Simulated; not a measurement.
`FC1([TeH])CO1` + `[SiH3][SeH]` → `[SeH][SiH2][TeH]` + `FC1CO1` at 600 K and 1 bar (formal exchange of groups at a Te–C bond).

Gas-phase electronic energies from the program, PBE0-D4/def2-TZVP geometries. CCSD(T)/CBS adds triple-zeta CCSD(T) − MP2 to the extrapolated MP2 energy (def2 sets, frozen cores). Elements past krypton have def2 core potentials. For Se, Te outer-core shells are correlated without core-valence functions, which leaves a few kJ/mol of doubt a bond. Scalar relativity is left out up to krypton. Each species was taken in one conformer, which may not be the lowest.

```
           species  CCSD(T)/CBS energy (Eh)  H − E (kJ/mol)  S (J/(mol·K))
   `FC1([TeH])CO1`               -520.52776           171.2          409.1
     `[SiH3][SeH]`              -2692.20088           124.0          341.5
`[SeH][SiH2][TeH]`              -2959.95331           136.7          430.2
          `FC1CO1`               -252.81736           167.1          318.6
```

H − E and S are ideal-gas, rigid-rotor, harmonic terms from PBE0-D4/def2-TZVP, for one conformer and one mirror image of each species. 1 Eh = 2625.50 kJ/mol, R = 8.31446 J/(mol·K).

Task: By hand: ΔE, ΔH, ΔS and ΔG.

Result: ΔE = (-2959.95331) + (-252.81736) − (-520.52776) − (-2692.20088) = -0.04203 Eh = -110.3 kJ/mol. Δ(H − E) = 136.7 + 167.1 − 171.2 − 124.0 = 8.6, so ΔH = -101.7 kJ/mol. ΔS = 430.2 + 318.6 − 409.1 − 341.5 = -1.8 J/(mol·K). ΔG = -101.7 − 600 × (-1.8)/1000 = -100.6 kJ/mol.

Task: By hand: the equilibrium constant, and the temperature at which ΔG would vanish if ΔH and ΔS stayed fixed.

Result: log₁₀ K = −ΔG/(RT ln 10) = 8.8. ΔG = 0 at ΔH/ΔS = 56500 K, far beyond where these terms or the molecules hold.

The number of gas molecules stays the same, so ΔS is small and ΔH decides. A doubt of 5 kJ/mol in ΔE shifts log₁₀ K by 0.4 here. Other conformers and mirror images would add mixing entropy, several J/(mol·K) or more a flexible species. These are equilibria of isolated gas molecules and say nothing of rates. Largest T1 diagnostic: 0.012 (customary marks: 0.02 for closed shells, 0.045 for open ones).

Wall-clock times of runs on species here (6 to 8 atoms): PBE0-D4/def2-TZVP relaxation (4 runs), 6.5 to 38 s each; PBE0-D4/def2-TZVP vibrational analysis (4 runs), 33 s to 2 min each. They ran on 2 to 4 threads of Arm Neoverse V1 or Intel Xeon 6975P-C (where recorded). Some hosts were shared, and the program was a development build.
